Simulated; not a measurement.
**Nudged elastic band run: AlBH5NS**

Input file:

```yaml
crystal:
  periodic: [false, false, false]
  atoms:
    - { symbol: B, position_ang: [-1.829277, 0.793742, -0.073342] }
    - { symbol: S, position_ang: [-1.103474, 0.432385, 1.515883] }
    - { symbol: Al, position_ang: [0.908582, -0.327605, 0.948366] }
    - { symbol: "N", position_ang: [1.321142, -0.653829, -0.735009] }
    - { symbol: H, position_ang: [-2.953464, 1.23083, -0.071475] }
    - { symbol: H, position_ang: [-1.240138, 0.624094, -1.11428] }
    - { symbol: H, position_ang: [1.955703, -0.585859, 2.101079] }
    - { symbol: H, position_ang: [2.229203, -0.989469, -1.036888] }
    - { symbol: H, position_ang: [0.711714, -0.524289, -1.534345] }
basis:
  gaussian: { orbitals: def2-SVP }
hamiltonian:
  xc: pbe0
  dispersion: d4
neb:
  order_check: false
  images: 5
  f_tol: 0.05
  max_iterations: 24
  initial_path: idpp
  final_atoms:
    - { symbol: B, position_ang: [-1.82929572, 0.79020423, -0.07502617] }
    - { symbol: S, position_ang: [-1.0750694, 0.50227648, 1.51550256] }
    - { symbol: Al, position_ang: [0.90860155, -0.32884655, 0.94971329] }
    - { symbol: "N", position_ang: [1.32694492, -0.63397997, -0.73591002] }
    - { symbol: H, position_ang: [-2.94727882, 1.24098448, -0.07094217] }
    - { symbol: H, position_ang: [-1.26524806, 0.55606288, -1.11697543] }
    - { symbol: H, position_ang: [1.93123363, -0.65214449, 2.10728598] }
    - { symbol: H, position_ang: [0.73128002, -0.46251567, -1.53773125] }
    - { symbol: H, position_ang: [2.21882288, -1.01204139, -1.03592779] }
```

Launched with:

```bash
$ dft run input.yaml --threads 1 --pin off --max-ram 2048MiB --backend cpu --events-out ev --progress --plain --runs-dir out
```

Output, in part (warnings, iteration lines, the closing report on the highest movable image, with atoms numbered from 0):

```
NEB end point (image 0): max|allowed force component| = 7.350e-3 eV/Å (the criterion of neb.relax_end_points is 1.000e-2)
NEB end point (image 6): max|allowed force component| = 1.379e-2 eV/Å (the criterion of neb.relax_end_points is 1.000e-2)
NEB iter   1: max|band force component| = 4.285e-1 eV/Å  barrier→ = 0.4334 eV  barrier← = 0.4332 eV  CI = image 3  Δτ_max = 0.0956 Å  (181 SCF iters)
NEB iter   2: max|band force component| = 2.804e-1 eV/Å  barrier→ = 0.3984 eV  barrier← = 0.3983 eV  CI = image 3  Δτ_max = 0.1313 Å  (150 SCF iters)
NEB iter   3: max|band force component| = 7.982e-1 eV/Å  barrier→ = 0.3921 eV  barrier← = 0.3920 eV  CI = image 3  Δτ_max = 0.0666 Å  (148 SCF iters)
NEB iter   4: max|band force component| = 2.066e-1 eV/Å  barrier→ = 0.3810 eV  barrier← = 0.3809 eV  CI = image 3  Δτ_max = 0.0446 Å  (145 SCF iters)
NEB iter   5: max|band force component| = 1.720e-1 eV/Å  barrier→ = 0.3773 eV  barrier← = 0.3772 eV  CI = image 3  Δτ_max = 0.0637 Å  (149 SCF iters)
NEB iter   6: max|band force component| = 1.074e-1 eV/Å  barrier→ = 0.3740 eV  barrier← = 0.3739 eV  CI = image 3  Δτ_max = 0.0495 Å  (145 SCF iters)
NEB iter   7: max|band force component| = 5.019e-2 eV/Å  barrier→ = 0.3725 eV  barrier← = 0.3724 eV  CI = image 3  Δτ_max = 0.0342 Å  (149 SCF iters)
NEB iter   8: max|band force component| = 3.582e-2 eV/Å  barrier→ = 0.3721 eV  barrier← = 0.3720 eV  CI = image 3  Δτ_max = 0.0000 Å  (268 SCF iters)
Total energy: -19665.18057836 eV, -722.6820567166 hartree
Atom 0 at    -1.523261     1.239050    -0.038277 Å, force    -0.004418    -0.007326    -0.019479 eV/Å
Atom 1 at    -0.889559     0.683347     1.539231 Å, force    -0.012313     0.006050     0.005928 eV/Å
Atom 2 at     0.766928    -0.673110     0.930381 Å, force     0.016533    -0.011389    -0.026456 eV/Å
Atom 3 at     1.241436    -0.968091    -0.767622 Å, force    -0.006812     0.013628     0.022393 eV/Å
Atom 4 at    -2.462410     1.995921    -0.015092 Å, force     0.001770     0.006769     0.007876 eV/Å
Atom 5 at    -1.038284     0.872675    -1.081768 Å, force     0.000843     0.002000     0.007713 eV/Å
Atom 6 at     1.498184    -1.357097     2.151191 Å, force     0.002676    -0.003045     0.006002 eV/Å
Atom 7 at     1.729913    -0.266374    -1.316554 Å, force    -0.011538    -0.020015    -0.007168 eV/Å
Atom 8 at     0.677043    -1.526321    -1.401501 Å, force     0.013258     0.013328     0.003190 eV/Å
Dipole moment:     0.181971    -0.129135    -0.356188 e Å
```

The forces met the threshold. A vibrational analysis at the climbing image gives one clearly imaginary mode, 375i cm⁻¹: a first-order saddle point.

Final band (atoms are numbered from 1 in the order of the input):

```
image  path coordinate (Å)  energy (kJ/mol)  dihedral S2–Al3–N4–H9 (°)
    0                 0.00              0.0                          0
    1                 0.60              6.8                        -21
    2                 1.19             25.6                        -45
    3                 1.79             35.9                        -73
    4                 2.50             21.7                       -119
    5                 3.22              2.3                       -165
    6                 3.94              0.0                       -180
```

The run took 7.4 min on 1 CPU thread of a shared host.
